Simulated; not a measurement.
Ionisation ladder of cobalt, from Co to Co7+. Each ion is in the ground configuration listed by NIST, and IE = E(next ion) - E(this ion). All-electron calculation, non-relativistic Kohn-Sham, LDA (Slater exchange, Perdew-Wang correlation), spin-unpolarised, spherical densities, point nucleus. Program: a radial shooting solver on a logarithmic mesh with Libxc functionals.

species  configuration  E (hartree)  IE, Delta-SCF (eV)  -e(HOMO) (eV)  HOMO  <r> HOMO (bohr)  IE, NIST (eV)       kind  error (eV)
Co        [Ar] 3d7 4s2  -1380.08060               6.157          5.565    4s             2.91          7.881       exp.      -1.724
Co+           [Ar] 3d8  -1379.85433              19.805         12.644    3d             1.13         17.084       exp.      +2.721
Co2+          [Ar] 3d7  -1379.12649              36.424         27.575    3d             1.02           33.5  semi-emp.      +2.924
Co3+          [Ar] 3d6  -1377.78795              55.981         45.757    3d            0.935           51.3  semi-emp.      +4.711
Co4+          [Ar] 3d5  -1375.73070              78.025         66.616    3d            0.874           79.5  semi-emp.      -1.475
Co5+          [Ar] 3d4  -1372.86331              102.28         89.801    3d            0.825          102.0  semi-emp.        +0.3
Co6+          [Ar] 3d3  -1369.10473              128.55         115.09    3d            0.784          128.9  semi-emp.        -0.4
Co7+          [Ar] 3d2  -1364.38068              156.71         142.32    3d            0.749            158  semi-emp.        -1.1

Reference values: NIST Atomic Spectra Database (exp. = measured, semi-emp. = semi-empirical, theory = theoretical value adopted there). Errors are taken from the NIST values before rounding. The ionisation energy per charge of the ion left behind rises most, in proportion, at Co+ ([Ar] 3d8), from 6.157 to 9.903 eV. Against the entries that are not theoretical the mean signed error is +1.2 % and the largest -21.9 %. Spin polarisation and multiplet splitting are left out, so open shells lie too high by an amount that depends on their filling.

Beside tabulated values, note that spin-unpolarised runs miss the spin-polarisation part of the exchange energy of open shells.

Cost: 9 timed runs behind this needed 0.07 to 4.6 s of wall time each (median 0.09 s), on one thread (processor not recorded).
